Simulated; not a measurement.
Basis sets compared for (Me2Ga-mu-NCS)2 (C₆H₁₂Ga₂N₂S₂). Total charge 0; singlet. Geometry r2SCAN-D4/def2-SVP. The program on 4 threads of Arm Neoverse V2 on a shared host; times are rough, and most runs start from earlier orbitals.

```csv
atom,x (Å),y (Å),z (Å)
Ga1,0.372,1.475,-0.248
C2,1.639,2.169,1.071
C3,-0.520,2.243,-1.811
N4,-1.051,0.398,0.785
C5,-1.986,0.750,1.479
S6,-3.196,1.206,2.377
Ga7,-0.372,-1.475,0.249
C8,-1.631,-2.186,-1.068
C9,0.521,-2.226,1.820
N10,1.044,-0.398,-0.793
C11,1.973,-0.750,-1.496
S12,3.174,-1.205,-2.406
H13,2.580,2.473,0.584
H14,1.224,3.049,1.589
H15,1.871,1.401,1.824
H16,0.217,2.609,-2.543
H17,-1.153,1.489,-2.304
H18,-1.158,3.092,-1.517
H19,-1.901,-1.412,-1.802
H20,-1.189,-3.038,-1.609
H21,-2.553,-2.536,-0.578
H22,1.179,-1.476,2.286
H23,-0.218,-2.552,2.569
H24,1.133,-3.099,1.542
```

Binding counts from free atoms (Ga doublet, C triplet, N quartet, S triplet, H doublet) in the same basis, without a counterpoise term.

```csv
level,functions,energy (Eh),HOMO (eV),LUMO (eV),binding per atom (eV),wall time
PBE-D4/def2-SVP,272,-4989.2482,-6.00,-2.17,4.18,8 s
PBE0-D4/def2-SVP,272,-4989.4201,-7.20,-1.41,4.09,15 s
```

**Question.** Estimate the rows for PBE-D4/def2-TZVP, PBE0-D4/def2-TZVP (with forces).

**Answer.** 
```json
{"level": "PBE-D4/def2-TZVP", "functions": "490", "energy (Eh)": "-4990.4062", "HOMO (eV)": "-6.13", "LUMO (eV)": "-2.37", "binding per atom (eV)": "4.15", "wall time": "16 s"}
{"level": "PBE0-D4/def2-TZVP (with forces)", "functions": "490", "energy (Eh)": "-4990.5675", "HOMO (eV)": "-7.28", "LUMO (eV)": "-1.56", "binding per atom (eV)": "4.06", "wall time": "54 s"}
```
